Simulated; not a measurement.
Values are calculated unless marked as measured or tabulated.
Pa III, configuration [Rn] 5f2 6d1. Level of theory: scalar-relativistic Kohn-Sham, r2SCAN, spin-unpolarised, spherical densities, finite nucleus; meta-GGA in the generalised Kohn-Sham scheme; Fermi nuclear charge, rms radius 5.6995 fm (a radial shooting solver on a logarithmic mesh with Libxc functionals).

Radial electron density D(r) = 4 pi r^2 rho(r):

```
   r/bohr * D(r) (the largest magnitude, 178, reaches the edge; | marks zero)
 0.001018 |      *
 0.001194 |       *
 0.001391 |         *
 0.001619 |           *
 0.001885 |             *
 0.002211 |                *
 0.002575 |                   *
 0.002997 |                      *
 0.003517 |                          *
 0.004095 |                             *
 0.004767 |                                *
 0.005594 |                                   *
 0.006512 |                                      *
 0.007581 |                                       *
 0.008826 |                                        *
  0.01036 |                                       *
  0.01206 |                                      *
  0.01404 |                                    *
  0.01647 |                                   *
  0.01918 |                                   *
  0.02232 |                                     *
   0.0262 |                                         *
   0.0305 |                                               *
  0.03551 |                                                   *
  0.04133 |                                                      *
  0.04851 |                                                     *
  0.05647 |                                                 *
  0.06574 |                                            *
  0.07714 |                                          *
  0.08981 |                                             *
   0.1046 |                                                  *
   0.1227 |                                                    *
   0.1428 |                                                *
   0.1663 |                                       *
   0.1936 |                                *
   0.2272 |                               *
   0.2645 |                                   *
   0.3079 |                                     *
   0.3613 |                                *
   0.4206 |                       *
   0.4896 |               *
   0.5746 |            *
   0.6689 |           *
   0.7787 |         *
   0.9066 |       *
    1.064 |     *
    1.239 |   *
    1.442 |  *
    1.692 |  *
     1.97 | *
    2.293 |*
    2.691 |*
    3.133 *
    3.647 *
    4.246 *
    4.982 *
      5.8 *
    6.753 *
    7.924 *
```

D(r) has 4 maxima, at r = 0.00876, 0.0430, 0.120, 0.298 bohr, and minima at 0.0176, 0.0759, 0.213 bohr, inside which lie 1.84, 10.85, 30.16 electrons.

Timing: the calculation behind this took 0.16 s on one thread (processor not recorded).
